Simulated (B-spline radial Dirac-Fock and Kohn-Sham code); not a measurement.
## Cm⁹⁰⁺: eigenvalues, ΔSCF and the reference

System: curium as Cm⁹⁰⁺ in the configuration [He] 2s2 2p2.

The density-functional columns are spherical, spin-unpolarised Dirac-Kohn-Sham results without Breit or QED terms: −ε is minus the orbital energy of the initial state and ΔSCF the difference of two total energies. The reference in the last column comes from Dirac-Fock (average of configuration) total-energy differences with a finite nucleus, the Breit interaction including its frequency dependence, and self-energy and vacuum-polarisation corrections. All numbers are from a radial finite-basis atomic code, in eV; a selection of levels is shown. For the 1s level of heavy atoms much of the gap between ΔSCF and the reference is the Breit and QED part, -760.6 eV here; for other levels the error of the functional can be larger.

| level | LDA −ε | LDA ΔSCF | Dirac-Fock |
| --- | --- | --- | --- |
| K (1s) | 140352.0 | 141266.0 | 140477.5 |
| L1 (2s) | 34975.2 | 35200.7 | 35090.2 |
| L2,3 (2p) | 31149.9 | 31393.7 | 31333.3 |

Values without a named source are computed, but for edge energies of neutral atoms, which are taken from tables.
